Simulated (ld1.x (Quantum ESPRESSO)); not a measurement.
## Building the ultrasoft potential for Ra (LDA (PZ), scalar-relativistic).

ld1.x (Quantum ESPRESSO) 7.5 input, shortened:

```
&input
   title='Ra', zed=88., rel=1, dft='PZ', iswitch=3,
   config='[Rn] 6d0 7s2 7p0'
 /
 &inputp
   pseudotype=3, tm=.true., lloc=-1, rcloc=2.85,
   nlcc=.true., rcore=2.85,
   which_augfun='PSQ', rmatch_augfun_nc=.true.
 /
6
7S  1  0   2.00   0.00  2.30  3.15  0.0
7S  1  0   0.00   4.45  2.30  3.15  0.0
6P  2  1   6.00   0.00  2.90  3.30  0.0
7P  3  1   0.00   0.00  2.90  3.30  0.0
6D  3  2   0.00   0.00  3.50  4.30  0.0
6D  3  2   0.00   0.45  3.50  4.30  0.0
 &test
   configts(1)='6p6 6d0 7s2 7p0'
 /
```

Task: Does this generation succeed?

Result: No. ld1.x (Quantum ESPRESSO) 7.5 stopped with "run_pseudo: Errors in PS-KS equation": the pseudo-atom solver did not find the valence states with the expected number of nodes, which is the usual sign of a ghost state. Before that it printed "Warning: n=1, l=0 expected 0 nodes, found 1".

The calculation behind this lasted 0.68 s of wall time on one thread (processor not recorded).
